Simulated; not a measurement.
Relaxation of a periodic cell of 21 atoms, B$_{9}$H$_{2}$N$_{9}$O (surface hBN monolayer, adsorbate H2O), to a largest force component of 0.08 eV/Å in at most 25 steps.

Method: DFT PBEsol, scalar-relativistic, plane waves, PAW. Settings: cutoff 420 eV, k mesh 2x2x1, fermi-dirac smearing 0.02 eV, no spin polarisation.

```xyz
21
Lattice="7.5300 0.0000 0.0000 -3.7650 6.5212 0.0000 0.0000 0.0000 13.0000" Properties=species:S:1:pos:R:3:forces:R:3
B 0.000 0.000 1.000 0.00 0.30 -0.03
N 1.255 0.725 1.000 0.08 0.17 0.04
B -1.255 2.174 1.000 -0.23 -0.51 -0.06
N 0.000 2.898 1.000 0.38 0.10 -0.01
B -2.510 4.347 1.000 -0.27 -0.21 0.01
N -1.255 5.072 1.000 0.47 0.14 0.04
B 2.510 0.000 1.000 -0.25 0.60 -0.33
N 3.765 0.725 1.000 -0.75 -0.07 -0.01
B 1.255 2.174 1.000 0.25 -0.74 -0.36
N 2.510 2.898 1.000 -0.46 0.14 0.02
B 0.000 4.347 1.000 -3.54 -1.18 -3.78
N 1.255 5.072 1.000 1.21 1.69 -11.49
B 5.020 0.000 1.000 0.49 1.70 -1.95
N 6.275 0.725 1.000 0.57 0.06 0.05
B 3.765 2.174 1.000 -0.02 -0.26 -0.03
N 5.020 2.898 1.000 0.09 0.24 0.08
B 2.510 4.347 1.000 3.03 -0.83 -2.69
N 3.765 5.072 1.000 -0.27 0.12 0.05
O 1.187 4.845 2.370 2.05 -0.38 16.31
H 0.551 5.534 2.570 -1.45 2.04 2.25
H 0.730 4.025 2.570 -1.37 -3.15 1.88
```

Task: Where does it end, and by what steps?

Result: It did not converge within its limit. The force dipped under the threshold on the way, but the program's further checks kept it going. Limits of this set-up: slab without dipole correction, no dispersion correction for a molecule that may bind weakly. After 25 steps the energy has fallen by 10.426 eV; O19 moved furthest, 2.44 Å. The start is strongly strained (largest force component 16 eV/Å), so its close contacts needn't be bonds. Parted: N12–O19.

```tsv
step	energy less start (eV)	largest force component (eV/Å)	accepted
0	0.0000	16.310	yes
1	-4.1475	13.959	yes
2	-7.7553	6.973	yes
3	-9.2384	2.562	yes
4	-9.6873	1.414	yes
5	-10.0006	1.212	yes
6	-10.2150	0.510	yes
7	-10.3198	0.279	yes
8	-10.3684	0.136	yes
9	-10.3865	0.107	yes
10	-10.3923	0.184	yes
11	-10.3959	0.190	yes
12	-10.4026	0.230	yes
13	-10.3245	2.164	no
14	-10.4073	0.049	yes
15	-10.4097	0.238	yes
16	-10.4100	0.517	yes
17	-10.4175	0.022	yes
18	-10.4175	0.023	yes
19	-10.4213	0.149	yes
20	-10.4204	0.566	no
21	-10.4198	0.273	no
22	-10.4224	0.042	yes
23	-10.4240	0.133	yes
24	-10.4260	0.193	yes
25	-10.4264	0.347	yes
```

```xyz
21
Lattice="7.5300 0.0000 0.0000 -3.7650 6.5212 0.0000 0.0000 0.0000 13.0000" Properties=species:S:1:pos:R:3
B 0.069 0.220 0.783
N 1.324 0.944 0.779
B -1.190 2.392 0.793
N 0.069 3.119 0.820
B -2.442 4.567 0.783
N -1.186 5.292 0.783
B 2.579 0.221 0.779
N 3.834 0.944 0.778
B 1.329 2.392 0.789
N 2.579 3.118 0.771
B 0.069 4.572 0.786
N 1.324 5.292 0.778
B 5.088 0.220 0.779
N 6.344 0.945 0.783
B 3.833 2.393 0.778
N 5.089 3.118 0.783
B 2.579 4.567 0.780
N 3.834 5.292 0.781
O 0.523 3.148 3.996
H 0.435 4.047 4.360
H 0.270 3.249 3.050
```

Time of the run: 3.9 min on 1 thread of Arm Neoverse V1, with other jobs on the host, peak memory 0.76 GiB.
